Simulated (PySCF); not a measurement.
cis-W(AsH3)2(CO)4, C4H6As2O4W (singlet state).
Structure used (PBE0-D3(BJ)/def2-SVP), in Å, numbered top down from 1:
```
atom  x, y, z in Å
W1    -0.4365   -0.0191   -0.4332
As2   -0.4430   -0.1039    2.1758
H3     0.7573    0.3060    3.0117
H4    -0.6987   -1.4152    2.8890
H5    -1.4612    0.7183    2.9372
C6    -0.4577    0.0369   -2.4325
O7    -0.4683    0.0657   -3.5840
As8    2.1666    0.1759   -0.4702
H9     2.8588    1.4129    0.0676
H10    2.9016    0.1236   -1.7928
H11    3.0425   -0.8292    0.2534
C12   -2.4318   -0.1572   -0.4285
O13   -3.5812   -0.2362   -0.4335
C14   -0.5833    2.0277   -0.3596
O15   -0.6720    3.1721   -0.3233
C16   -0.2951   -2.0667   -0.4918
O17   -0.2266   -3.2125   -0.5251
```

Theory: PySCF, TDDFT B3LYP/def2-SVPD, vertical, gas phase, core orbitals frozen in the response, def2 core potentials past Kr. Spin–orbit coupling is left out.

Frontier orbitals with the atoms that hold most of them (Löwdin shares over 4%, at most four atoms; ? is withheld):

| orbital | ε (eV) | atoms |
| --- | --- | --- |
| LUMO+2 | -1.01 | As2 14%, C6 12%, C12 12%, As8 10% |
| LUMO+1 | -1.75 | C14 17%, C16 17%, O15 13%, O17 13% |
| LUMO | -1.81 | ? |
| HOMO | ? | W1 52%, C12 9%, C6 9%, O13 8% |
| HOMO-1 | -6.24 | W1 48%, C16 8%, C14 8%, O17 6% |
| HOMO-2 | -6.24 | W1 48%, C14 8%, C16 8%, O15 6% |
| HOMO-3 | -9.12 | As8 25%, As2 23%, W1 16%, H10 6% |

Task: Give the leading atoms of the LUMO.

Result: C14 (bonded to O and W) 16%; C16 (bonded to O and W) 16%; O17 (bonded to C) 12%; O15 (bonded to C) 12%. By element: carbon 31% or more, oxygen 24% or more.

Task: What is the HOMO energy, and the HOMO–LUMO gap?

Result: ε(HOMO) = -6.03 eV; the gap is 4.22 eV (0.1552 hartree).

Within 0.005 eV of a neighbour in this list lie HOMO-2/HOMO-1.

Task: The HOMO–LUMO gap is 4.22 eV. Where does the response calculation put the lowest singlet, and from which orbitals?

Result: S1 is at 3.26 eV (f = 0.0077), 0.96 eV below the gap, made of HOMO→LUMO (96%). 

Task: One configuration dominates each of S1 and S3. Which, and how do the shares of the two leading atoms of either orbital change from the occupied to the empty one?

Result: 
- S1 (3.26 eV, f 0.0077), HOMO→LUMO (96%): W1 52% → at most 12%, C12 9% → at most 12%, C14 at most 9% → 16%, C16 at most 9% → 16%; the Löwdin share of tungsten is 52% in HOMO and at most 12% in LUMO
- S3 (3.32 eV, f 0.0032), HOMO→LUMO+1 (95%): W1 52% → at most 13%, C12 9% → at most 13%, C14 at most 9% → 17%, C16 at most 9% → 17%; the Löwdin share of tungsten is 52% in HOMO and at most 13% in LUMO+1

Orbitals of the list HOMO-3 to LUMO+2 that lie within 0.01 eV of each other are written together with a slash and their weights summed (≥ marks a lower bound); for degenerate orbitals outside that list single weights are arbitrary.

On 2 threads, Intel Xeon Platinum 8488C (x86_64), on a shared host, this took 1.7 min wall, 3.8 min CPU (grids of density and orbitals included) and 2.2 GiB of memory at its peak.
